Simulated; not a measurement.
All-electron atom: the ytterbium ion Yb39+ in [Ar] 3d10 4s2 4p1 (the NIST ground configuration). Calculated with a radial shooting solver on a logarithmic mesh with Libxc functionals: Dirac Kohn-Sham, B86b exchange with PBE correlation, spin-unpolarised, spherical densities, point nucleus; open shells are shared between the two j in proportion to 2j + 1.

Radial electron density D(r) = 4 pi r^2 rho(r):

r (bohr),D(r) (e/bohr)
0.001029,6.456
0.001308,9.377
0.001663,13.47
0.002114,19.10
0.002688,26.62
0.003417,36.30
0.004343,48.15
0.005521,61.69
0.007019,75.67
0.008923,87.98
0.01134,95.92
0.01442,97.40
0.01833,92.80
0.0233,86.60
0.02963,86.50
0.03796,98.35
0.04826,116.1
0.06135,124.3
0.07799,112.6
0.09915,93.84
0.126,92.82
0.1602,105.2
0.2037,96.00
0.259,58.50
0.3292,26.70
0.4185,14.29
0.532,7.052
0.6763,1.733
0.8597,0.1578
1.093,0.004229

D(r) has 3 maxima, at r = 0.0134, 0.0604, 0.171 bohr, and minima at 0.0265, 0.113 bohr, inside which lie 2.03, 11.16 electrons.

Timing: the run behind this took 0.08 s (wall time) on one thread (processor not recorded).
